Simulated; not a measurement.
Values are calculated unless marked as measured or tabulated.
Question: These are the eigenvalues of the occupied orbitals of an atom or ion with whole-number occupations (eV). Code: a radial shooting solver on a logarithmic mesh with Libxc functionals. Model: Dirac Kohn-Sham, PBE, spin-unpolarised, spherical densities, point nucleus.

| orbital | eigenvalue |
|---|---|
| 1s1/2 | -143228.7 |
| 2s1/2 | -30903.19 |
| 2p1/2 | -30010.11 |
| 2p3/2 | -24432.14 |
| 3s1/2 | -10892.48 |
| 3p1/2 | -10504.24 |
| 3p3/2 | -9141.637 |
| 3d3/2 | -8576.818 |
| 3d5/2 | -8308.768 |
| 4s1/2 | -5322.836 |
| 4p1/2 | -5150.737 |
| 4p3/2 | -4674.311 |

Which element is it, and in what charge state? The configuration may be excited. Open shells, if any, are shared by 2j + 1.

Answer: Z = 99, einsteinium, charge +66: Es66+ in [Ar] 3d10 4s2 4p3. The list shows which subshells hold electrons but not how many an open one holds; the 1s level, -5263.6 hartree, gives Z - s = 102.6 by -(Z - s)^2/2, which with screening and relativity narrows Z to a few neighbours, and the depths of the outer levels then fix element, charge and occupations together.

Cost: the run behind this took 0.1 s on one thread (processor not recorded).
